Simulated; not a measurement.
Molecular dynamics of C

input.yaml

```yaml
accuracy: low
crystal:
  lattice:
    - [0.0, 3.628535, 3.628535]
    - [3.628535, 0.0, 3.628535]
    - [3.628535, 3.628535, 0.0]
  atoms:
    - { symbol: C, position: [0.0, 0.0, 0.0] }
    - { symbol: C, position: [0.125, 0.125, 0.125] }
    - { symbol: C, position: [0.0, 0.0, 0.5] }
    - { symbol: C, position: [0.125, 0.125, 0.625] }
    - { symbol: C, position: [0.0, 0.5, 0.0] }
    - { symbol: C, position: [0.125, 0.625, 0.125] }
    - { symbol: C, position: [0.0, 0.5, 0.5] }
    - { symbol: C, position: [0.125, 0.625, 0.625] }
    - { symbol: C, position: [0.5, 0.0, 0.0] }
    - { symbol: C, position: [0.625, 0.125, 0.125] }
    - { symbol: C, position: [0.5, 0.0, 0.5] }
    - { symbol: C, position: [0.625, 0.125, 0.625] }
    - { symbol: C, position: [0.5, 0.5, 0.0] }
    - { symbol: C, position: [0.625, 0.625, 0.125] }
    - { symbol: C, position: [0.5, 0.5, 0.5] }
    - { symbol: C, position: [0.625, 0.625, 0.625] }
basis:
  ecutwfc: 420.0
kpoints:
  mp_grid: { grid: [3, 3, 3] }
hamiltonian:
  xc: lda
scf:
  occupations: { method: fermi_dirac, width: 0.36 }
  lower_state_search: "off"
md:
  timestep: 1
  n_steps: 250
  ensemble: nvt_langevin
  temperature: 300.0
  initial_velocities: maxwell_boltzmann
  seed: 241145
  friction: 0.02
  temperature_schedule: [{ n_steps: 250, end_temperature: 4200.0 }]
```

Run as:

```bash
$ dft run input.yaml --threads 1 --pin off --max-ram 3072MiB --backend cpu --events-out ev --progress --plain --runs-dir out
```

It starts from a structure without forces on its atoms.

Output, in part (step lines):

```
md step     0: t =     0.00 fs  T =   281.2 K (target 300.0 K)  F+E_penalty+E_count = -3887.00471390 eV  E_kin = 0.581670 eV  (7 SCF iters)
md step     1: t =     1.00 fs  T =   283.5 K (target 307.8 K)  F+E_penalty+E_count = -3886.98456075 eV  E_kin = 0.586321 eV  (6 SCF iters)
md step     2: t =     2.00 fs  T =   262.4 K (target 323.4 K)  F+E_penalty+E_count = -3886.92606982 eV  E_kin = 0.542730 eV  (6 SCF iters)
md step     3: t =     3.00 fs  T =   220.0 K (target 339.0 K)  F+E_penalty+E_count = -3886.83886233 eV  E_kin = 0.455016 eV  (6 SCF iters)
md step     4: t =     4.00 fs  T =   188.3 K (target 354.6 K)  F+E_penalty+E_count = -3886.73749762 eV  E_kin = 0.389385 eV  (6 SCF iters)
md step     5: t =     5.00 fs  T =   148.7 K (target 370.2 K)  F+E_penalty+E_count = -3886.63322332 eV  E_kin = 0.307522 eV  (5 SCF iters)
md step     6: t =     6.00 fs  T =   119.3 K (target 385.8 K)  F+E_penalty+E_count = -3886.54318383 eV  E_kin = 0.246723 eV  (5 SCF iters)
md step     7: t =     7.00 fs  T =   110.7 K (target 401.4 K)  F+E_penalty+E_count = -3886.48842435 eV  E_kin = 0.228891 eV  (5 SCF iters)
[... lines left out ...]
md step   249: t =   249.00 fs  T =  4041.7 K (target 4176.6 K)  F+E_penalty+E_count = -3881.43596146 eV  E_kin = 8.358931 eV  (6 SCF iters)
md step   250: t =   250.00 fs  T =  3932.2 K (target 4192.2 K)  F+E_penalty+E_count = -3881.40243847 eV  E_kin = 8.132503 eV  (7 SCF iters)
```

The steps, from the saved trajectory:

```json
{"time (fs)": "0.0", "T (K)": "281", "potential energy less start (eV)": "0.000"}
{"time (fs)": "8.0", "T (K)": "89", "potential energy less start (eV)": "0.542"}
{"time (fs)": "16.0", "T (K)": "231", "potential energy less start (eV)": "0.349"}
{"time (fs)": "24.0", "T (K)": "288", "potential energy less start (eV)": "0.340"}
{"time (fs)": "32.0", "T (K)": "258", "potential energy less start (eV)": "0.566"}
{"time (fs)": "40.0", "T (K)": "373", "potential energy less start (eV)": "0.739"}
{"time (fs)": "48.0", "T (K)": "549", "potential energy less start (eV)": "1.068"}
{"time (fs)": "56.0", "T (K)": "511", "potential energy less start (eV)": "1.485"}
{"time (fs)": "64.0", "T (K)": "950", "potential energy less start (eV)": "0.956"}
{"time (fs)": "72.0", "T (K)": "802", "potential energy less start (eV)": "1.873"}
{"time (fs)": "80.0", "T (K)": "1013", "potential energy less start (eV)": "1.981"}
{"time (fs)": "88.0", "T (K)": "1095", "potential energy less start (eV)": "2.066"}
{"time (fs)": "96.0", "T (K)": "1226", "potential energy less start (eV)": "2.446"}
{"time (fs)": "104.0", "T (K)": "1203", "potential energy less start (eV)": "2.534"}
{"time (fs)": "112.0", "T (K)": "1462", "potential energy less start (eV)": "2.249"}
{"time (fs)": "120.0", "T (K)": "1100", "potential energy less start (eV)": "3.607"}
{"time (fs)": "128.0", "T (K)": "1551", "potential energy less start (eV)": "3.796"}
{"time (fs)": "136.0", "T (K)": "2402", "potential energy less start (eV)": "2.641"}
{"time (fs)": "144.0", "T (K)": "1413", "potential energy less start (eV)": "4.027"}
{"time (fs)": "152.0", "T (K)": "1854", "potential energy less start (eV)": "4.203"}
{"time (fs)": "160.0", "T (K)": "2149", "potential energy less start (eV)": "3.563"}
{"time (fs)": "168.0", "T (K)": "2259", "potential energy less start (eV)": "4.684"}
{"time (fs)": "176.0", "T (K)": "2361", "potential energy less start (eV)": "3.988"}
{"time (fs)": "184.0", "T (K)": "2346", "potential energy less start (eV)": "4.598"}
{"time (fs)": "192.0", "T (K)": "2208", "potential energy less start (eV)": "4.885"}
{"time (fs)": "200.0", "T (K)": "2468", "potential energy less start (eV)": "3.632"}
{"time (fs)": "208.0", "T (K)": "2326", "potential energy less start (eV)": "6.060"}
{"time (fs)": "216.0", "T (K)": "3185", "potential energy less start (eV)": "5.260"}
{"time (fs)": "224.0", "T (K)": "3213", "potential energy less start (eV)": "6.090"}
{"time (fs)": "232.0", "T (K)": "2406", "potential energy less start (eV)": "7.549"}
{"time (fs)": "240.0", "T (K)": "3156", "potential energy less start (eV)": "6.727"}
{"time (fs)": "248.0", "T (K)": "4432", "potential energy less start (eV)": "5.518"}
```

The run went to its last step. The schedule's set-point averaged 3225 K over the second half and the system 2466 K, so it lags behind the ramp. A run of 0.25 ps of so small a system gives no equilibrium averages. Limits of this set-up: low accuracy level.

Mean squared displacements from the first frame to the last, about the centre of mass: C 0.02 Å².

Last frame:

```xyz
16
Lattice="0.0000 3.6285 3.6285 3.6285 0.0000 3.6285 3.6285 3.6285 0.0000" Properties=species:S:1:pos:R:3
C 0.533 -0.020 -0.726
C 1.352 0.908 0.296
C 2.252 1.897 -0.578
C 2.986 2.758 0.211
C 2.265 -0.110 1.077
C 3.222 1.075 2.084
C 4.062 1.843 1.213
C 4.901 2.817 2.035
C 0.284 1.802 1.136
C 1.389 2.747 2.083
C 2.204 3.567 1.135
C 3.035 4.692 2.109
C 2.239 1.842 2.840
C 3.269 2.714 3.830
C 3.995 3.776 3.074
C 5.073 4.649 4.076
```

The run took 17 min on 1 thread of Arm Neoverse V2 (shared host), peak memory 0.39 GiB.
